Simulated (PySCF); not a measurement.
Species: 4,4-dimethylpent-2-ynenitrile, C₇H₉N.
SMILES with atom numbers: `[CH3:1][C:2]([CH3:3])([CH3:4])[C:5]#[C:6][C:7]#[N:8]` (hydrogens: H9, H10, H11 on C1; H12, H13, H14 on C3; H15, H16, H17 on C4)

Method: PBE0-D3(BJ)/def2-SVP geometry optimisation, gas phase (PySCF 2.14.0); density fitting, grid level 2; the optimiser is geomeTRIC in internal coordinates, started from a GFN2-xTB structure.

Step 0: E = -8876.8178 eV
```
atom  x, y, z in Å  |  force x, y, z in eV/Å
C1     -1.0820   -0.0181    1.4849    0.245   0.003  -0.298
C2     -0.3442   -0.1263    0.1438   -0.374  -0.139  -0.045
C3     -1.0509    0.7234   -0.9207    0.239  -0.168   0.255
C4     -0.2752   -1.5915   -0.3067    0.060   0.366   0.113
C5      1.0059    0.3718    0.3146   -0.419  -0.155  -0.054
C6      2.1313    0.7876    0.4568    0.194   0.070   0.025
C7      3.3995    1.2556    0.6169   -0.940  -0.346  -0.118
N8      4.4705    1.6509    0.7521    1.639   0.606   0.207
H9     -2.0988   -0.3888    1.3768   -0.421  -0.154  -0.049
H10    -1.1224    1.0170    1.8177   -0.040   0.379   0.152
H11    -0.5768   -0.6056    2.2485    0.160  -0.216   0.311
H12    -2.0681    0.3651   -1.0623   -0.421  -0.151  -0.056
H13    -0.5247    0.6621   -1.8710    0.168  -0.005  -0.376
H14    -1.0887    1.7668   -0.6150   -0.040   0.399   0.086
H15    -1.2810   -1.9825   -0.4431   -0.417  -0.159  -0.055
H16     0.2358   -2.1976    0.4385    0.181  -0.260   0.260
H17     0.2627   -1.6778   -1.2485    0.189  -0.070  -0.357
```

Problem. Estimate the geometry and energy of step 1. (The exact step hangs on the optimiser's Hessian estimate; all steps are aligned on step 0, rigid shifts and turns removed.)

Solution. E = -8876.8666 eV, largest force 0.080 eV/Å
```
atom  x, y, z in Å  |  force x, y, z in eV/Å
C1     -1.0854   -0.0192    1.4847   -0.045   0.003   0.065
C2     -0.3464   -0.1272    0.1436    0.020   0.007   0.002
C3     -1.0541    0.7223   -0.9214   -0.044   0.039  -0.054
C4     -0.2783   -1.5931   -0.3071   -0.005  -0.075  -0.024
C5      1.0168    0.3758    0.3160   -0.009  -0.005  -0.001
C6      2.1499    0.7941    0.4593    0.051   0.020   0.006
C7      3.4303    1.2673    0.6210   -0.019  -0.009  -0.002
N8      4.5138    1.6675    0.7577    0.012   0.006   0.001
H9     -2.1149   -0.3945    1.3713    0.026   0.008  -0.004
H10    -1.1340    1.0249    1.8283    0.000  -0.015  -0.010
H11    -0.5846   -0.6141    2.2630   -0.006   0.006  -0.014
H12    -2.0838    0.3569   -1.0623    0.026   0.004   0.008
H13    -0.5314    0.6638   -1.8877   -0.007  -0.003   0.016
H14    -1.1008    1.7792   -0.6194   -0.001  -0.018   0.000
H15    -1.2985   -1.9860   -0.4433    0.023   0.015   0.005
H16     0.2346   -2.2152    0.4415   -0.010   0.012  -0.009
H17     0.2597   -1.6905   -1.2618   -0.011   0.005   0.013
```

The energy changes by -0.0489 eV. The first-order estimate −F·Δx gives -0.1003 eV and the mean of the old and new forces, exact on a quadratic surface, -0.0494 eV. The step makes an angle of 62° with the force vector and moves no atom by more than 0.047 Å.

The cost below is that of the whole optimisation. Time: 75 s of wall time; peak memory 0.89 GiB. Hardware: one thread of an Intel Xeon at 2.70 GHz, no GPU (shared host).
